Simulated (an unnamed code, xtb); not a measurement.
One start, two levels: C3H9Si (intended: SMILES [CH2][SiH](C)C), bond C4-H12 stretched by 0.9 A.

```xyz
13

C     -1.7391     0.4337     0.8672
Si    -0.4268    -0.3235    -0.1870
C      0.9805    -1.0101     0.9118
C      0.3596     0.9853    -1.3346
H     -2.7334     0.0300     0.9393
H     -1.5658     1.2993     1.4830
H     -0.9926    -1.4157    -0.9955
H      1.7836    -1.4204     0.3071
H      0.6172    -1.7988     1.5626
H      1.4019    -0.2306     1.5403
H     -0.3237     1.2746    -2.1291
H      2.0169     0.2919    -2.1803
H      0.6211     1.8842    -0.7844
```
Charge 0, spin multiplicity 2.

With GFN2-xTB in xtb 6.7.1 the first stationary point (minimum) lies 73.8 kcal/mol below the start; the intended bonds are there; point group Cs.

Q: What does PBE0/def2-TZVP, unrestricted in the unnamed code give from the same start?

A: The same connectivity: the first stationary point (first-order saddle, 58i cm⁻¹) lies 82.5 kcal/mol below the start; after following the imaginary mode down by a further 0.21 kcal/mol, the intended bonds are there; point group Cs.
Distances (Å): C1–Si2 1.847, C1–H5 1.087, C1–H6 1.087, Si2–C3 1.874, Si2–C4 1.874, Si2–H7 1.498, C3–H8 1.093, C3–H9 1.093, C3–H10 1.093, C4–H11 1.093, C4–H12 1.093, C4–H13 1.093; angles (°): Si2–C1–H5 122.9, Si2–C1–H6 122.9, H5–C1–H6 114.1, C1–Si2–C3 110.3, C1–Si2–C4 110.3, C1–Si2–H7 108.7, C3–Si2–C4 111.5, C3–Si2–H7 108.0, C4–Si2–H7 108.0, Si2–C3–H8 110.8, Si2–C3–H9 110.9, Si2–C3–H10 111.1, H8–C3–H9 107.8, H8–C3–H10 108.1 (the first ones only). GFN2-xTB: This xTB method has no spin polarisation; the multiplicity only sets the occupations.
PBE0: <S²> = 0.75. Bonds are judged by distance (1.2 times the sum of covalent radii, 1.32 for bridging hydrogen, 1.5 where pieces are held stiffly; atoms across a flat four-ring of two O, N, S or halogen bridges, and doubly bridged s-block atoms, are not joined).
